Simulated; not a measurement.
Problem. The table gives one normalised radial function P(r) = r R(r) (large component) of Hs4+ in [Hg] 5f14 6p5 6d4 7d1 (r in bohr). All-electron calculation, Dirac Kohn-Sham, XLYP, spin-unpolarised, spherical densities, point nucleus; open shells fill j = l - 1/2 first. Program: a radial shooting solver on a logarithmic mesh with Libxc functionals.

| r | P |
|---|---|
| 0.0008829 | 0.0000 |
| 0.001438 | 0.0000 |
| 0.002324 | 0.0001 |
| 0.003756 | 0.0005 |
| 0.006119 | 0.0019 |
| 0.009889 | 0.0068 |
| 0.01598 | 0.0220 |
| 0.02603 | 0.0635 |
| 0.04207 | 0.1431 |
| 0.06799 | 0.2127 |
| 0.1108 | 0.0894 |
| 0.179 | -0.2367 |
| 0.2893 | -0.1359 |
| 0.4713 | 0.4056 |
| 0.7616 | 0.0417 |
| 1.231 | -0.7694 |
| 2.005 | -0.7320 |
| 3.24 | -0.2198 |
| 5.237 | -0.0149 |
| 8.531 | -0.0001 |

Which n and l does it have? It may be an empty orbital.

Solution. n = 6, l = 2: the number of nodes gives n - l - 1 = 3, the rise at small r points to l (this Dirac orbital starts as r^gamma with gamma = sqrt((l + 1)^2 - (Z/c)^2) = 2.89; the j = 5/2 orbital of l + 1 starts with the same power, but with a smaller coefficient, and then steepens), and the extent must fit the shell. The curve is that of 6d5/2; the two j differ most near the nucleus, where j = l - 1/2 has the larger amplitude, and in heavy atoms j = l - 1/2 is also the more compact. 6d5/2 (empty): eigenvalue -48.297 eV, 3 radial nodes at r = 0.127, 0.325, 0.779 bohr, <r> = 1.75 bohr, 90 % of the charge inside 2.54 bohr.

Time and hardware: the calculation behind this took 0.62 s on one thread of Intel Xeon Platinum 8259CL. The host was shared with other jobs.
